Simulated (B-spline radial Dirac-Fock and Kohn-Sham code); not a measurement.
# Total conversion coefficients of Sg against transition energy

The computed values come from an atomic code on a B-spline grid: a Dirac-Hartree-Slater potential of the neutral atom with a Latter tail (no hole, which puts coefficients of high multipoles low close above an edge), finite nucleus with surface currents. Subshells within 1 keV of threshold and pair formation are left out.

| energy (keV) | E1 | E2 | E3 | E5 | M1 | M5 |
| --- | --- | --- | --- | --- | --- | --- |
| 11.4 | 13.2 | 495000 | 2.16e+08 | 2.76e+13 | 3300 | 3.16e+14 |
| 18.9 | 3.52 | 40700 | 7.99e+06 | 2.23e+11 | 730 | 2.01e+12 |
| 20 | 3.03 | 30800 | 5.56e+06 | 1.31e+11 | 617 | 1.16e+12 |
| 39.1 | 1.96 | 3980 | 201000 | 2.88e+08 | 324 | 2.65e+09 |
| 50 | 1.06 | 1220 | 48900 | 3.54e+07 | 157 | 3.20e+08 |
| 50.9 | 1.01 | 1120 | 44200 | 3.05e+07 | 149 | 2.75e+08 |
| 76.9 | 0.358 | 158 | 4320 | 1.16e+06 | 44.4 | 9.02e+06 |
| 100 | 0.186 | 46.6 | 1020 | 166000 | 20.7 | 1.11e+06 |
| 105 | 0.164 | 37.2 | 781 | 117000 | 17.9 | 759000 |
| 120 | 0.118 | 20.3 | 380 | 45400 | 12.2 | 270000 |
| 142 | 0.0782 | 9.53 | 156 | 14200 | 7.50 | 75600 |
| 200 | 0.126 | 2.27 | 26.8 | 1450 | 11.5 | 6300 |
| 226 | 0.0978 | 1.41 | 14.7 | 665 | 8.10 | 2710 |
| 243 | 0.0842 | 1.07 | 10.4 | 421 | 6.61 | 1660 |
| 332 | 0.0452 | 0.364 | 2.52 | 63.8 | 2.76 | 232 |
| 383 | 0.0344 | 0.235 | 1.39 | 28.2 | 1.85 | 102 |
| 412 | 0.0300 | 0.191 | 1.04 | 18.8 | 1.51 | 67.9 |
| 475 | 0.0231 | 0.130 | 0.614 | 8.84 | 1.02 | 32.2 |
| 500 | 0.0211 | 0.114 | 0.512 | 6.80 | 0.886 | 24.8 |
| 590 | 0.0157 | 0.0766 | 0.295 | 3.03 | 0.562 | 11.3 |
| 596 | 0.0155 | 0.0749 | 0.286 | 2.89 | 0.546 | 10.7 |
| 927 | 0.00737 | 0.0296 | 0.0835 | 0.457 | 0.162 | 1.71 |
| 1000 | 0.00651 | 0.0255 | 0.0694 | 0.348 | 0.132 | 1.28 |
| 1020 | 0.00630 | 0.0245 | 0.0661 | 0.325 | 0.125 | 1.20 |
| 1070 | 0.00583 | 0.0224 | 0.0591 | 0.275 | 0.109 | 1.01 |
| 1440 | 0.00361 | 0.0128 | 0.0304 | 0.109 | 0.0478 | 0.368 |
| 1800 | 0.00253 | 0.00849 | 0.0191 | 0.0590 | 0.0255 | 0.184 |
| 2000 | 0.00213 | 0.00699 | 0.0154 | 0.0450 | 0.0188 | 0.135 |
| 2060 | 0.00203 | 0.00661 | 0.0145 | 0.0418 | 0.0173 | 0.124 |

**Question.** How fast do they fall between 1800 and 2060 keV?

**Answer.** As powers of the energy: E1 E^-1.61, E2 E^-1.85, E3 E^-2.04, E5 E^-2.55, M1 E^-2.87, M5 E^-2.92. Within one type (E or M) the higher multipoles fall faster.
